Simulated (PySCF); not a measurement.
In(H)2(Me)(NH3) (CH8InN), SMILES N.[InH2][CH3] (of its parts, which are bonded in the computed structure), neutral, multiplicity 1.

The structure is a stationary point at PBE0-D3(BJ)/def2-SVP. The structure was generated by enumeration; whether it is a known compound was not checked. The def2 effective core potentials stand for the cores of In; spin–orbit coupling is left out.

Two levels are set side by side: TDA-PBE/def2-SVPD (PySCF) and TDA-ωB97X/def2-SVPD (PySCF). Vertical, same geometry. The lowest singlet is HOMO→LUMO 100 % with PBE and HOMO→LUMO 60 %, HOMO→LUMO+1 29 % with the other functional; states are paired by order. Differences are taken from unrounded values.

```
quantity                               TDA-ωB97X  TDA-PBE  TDA-PBE minus TDA-ωB97X
-------------------------------------  ---------  -------  -----------------------
lowest singlet excitation (eV)              6.20     4.53                    -1.67
lowest triplet excitation (TDA) (eV)        5.97     4.45                    -1.52
first bright state (f over 0.05) (eV)       6.87     6.48                    -0.38
its oscillator strength                     0.09     0.18                     0.09
```

Functionals without exact exchange tend to place singlet excitations lower, as here. Differences between two approximate levels are no errors against the true value.

Rough cost on one machine, each run with all the roots and properties that it gave: TDA-ωB97X against TDA-PBE about 3 times.
